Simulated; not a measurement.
Isolated molecules relaxed with PBE0-D4/def2-TZVP; ΔE leaves out vibrations. CCSD(T)/CBS is the MP2 limit (def2-TZVPP, def2-QZVPP) plus CCSD(T) − MP2 in def2-TZVPP, frozen cores. This one scheme is used for every species. Functionals use def2-TZVPP. B3LYP here is the variant with VWN-RPA as its local correlation; programs differ in this. Scalar relativity is left out up to krypton. One conformer a species, not always the lowest.

Reaction (ligand exchange at a Zn–F bond): `C[S][Zn][F]` + H₂S → `C[S][Zn][SH]` + H–F

`C[S][Zn][F]`:

Cartesian coordinates in Å:
```
C -0.482 0.302 1.008
S 0.097 -1.272 0.291
Zn 0.810 -0.661 -1.633
F 1.399 -0.183 -3.209
H -1.292 0.739 0.426
H -0.862 0.055 1.999
H 0.329 1.020 1.118
```

H₂S:

```xyz
3

S    -0.019    0.521   -0.335
H     0.722    0.112    0.705
H    -0.703   -0.633   -0.370
```

`C[S][Zn][SH]`:

Cartesian coordinates in Å:
```
C 1.353 -0.756 0.707
S 1.287 0.352 -0.741
Zn -0.771 1.002 -0.730
S -2.825 1.684 -0.717
H 2.376 -1.128 0.759
H 0.682 -1.606 0.597
H 1.132 -0.225 1.632
H -3.235 0.677 -1.508
```

H–F:

```xyz
2

F     0.354   -0.123   -0.266
H    -0.354    0.123    0.266
```

```tsv
level	ΔE (kJ/mol)
LDA (SPW92)	-31.2
CAM-B3LYP-D4	-15.9
ωB97X-V	-18.3
PBE-QIDH	-31.7
PBE	-23.4
B3LYP	-15.9
MP2/def2-SVP	-13.6
MP2/def2-TZVPP	-31.0
```

Task: What does CCSD(T)/CBS give? (Estimate.)

Result: Computed: -26.8 kJ/mol. The listed levels differ from it by -4.4, 10.9, 8.5, -4.9, 3.4, 10.9, 13.2, -4.2 kJ/mol.

Task: What do rigid-rotor, harmonic-oscillator terms from PBE0-D4/def2-TZVP frequencies (298.15 K, 1 bar) make of the CCSD(T)/CBS value? (An estimate is asked.)

Result: The calculation gave: ΔZPE = +3.4 kJ/mol, ΔH = -21.5 kJ/mol, ΔS = -3 J/(mol·K), ΔG = -20.8 kJ/mol.

Largest T1 diagnostic among the species: 0.015.

The D4 term adds −4.8 kJ/mol with B3LYP and −2.7 kJ/mol with PBE0; it sums over pairs of atoms, weighted by their polarisabilities, and B3LYP, whose exchange is more repulsive, gets the larger term. In def2-TZVPP, CCSD(T) changes the Hartree–Fock value by −8.8 kJ/mol (the triples alone add −2.4 kJ/mol) and MP2 by −14.7 kJ/mol. At CCSD(T), def2-SVP lies +17.5 kJ/mol from the extrapolated value and def2-TZVPP +1.7 kJ/mol.

Wall-clock times of runs on species here (2 to 8 atoms): CCSD(T)/def2-SVP single point (2 runs), 0.15 s each on 2 threads; PBE0-D4/def2-TZVPP single point (4 runs), 0.15 to 2.9 s each on 2 to 4 threads; CAM-B3LYP-D4/def2-TZVPP single point (4 runs), 0.2 to 3.1 s each on 2 to 4 threads; wB97X-V/def2-TZVPP single point (4 runs), 0.4 to 7 s each on 2 to 4 threads; CCSD(T)/def2-QZVPP single point (2 runs), 0.75 to 8 s each on 2 threads; PBE0-D4/def2-TZVP vibrational analysis (4 runs), 1.2 to 87 s each on 2 to 4 threads. The processor was Arm Neoverse V2 (where recorded). Some hosts were shared, so the times are rough. The program was a development build.
